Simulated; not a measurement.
`O[CH2][Al]([F])[Cl]`. Total charge 0; spin multiplicity 1.

Z-matrix (Å, degrees):
```
C
Al 1 1.960
O 1 1.423 2 112.8
H 1 1.095 2 108.8 3 118.0
H 1 1.101 2 111.5 3 -126.4
Cl 2 2.090 1 118.1 3 22.9
F 2 1.643 1 123.6 3 -158.5
H 3 0.960 1 109.3 2 -48.4
```

(1) Give the diagnostics of a CCSD(T)/def2-TZVPP run (frozen core). (Best estimate.)

## Answers

(1) The program gave: T1 = 0.0112, largest single amplitude 0.022, largest double 0.017, (T) share of the correlation energy 3.5 %, 9 CCSD cycles. The RHF solution is stable towards an unrestricted one. T1 lies under the customary mark of 0.02 for closed shells.
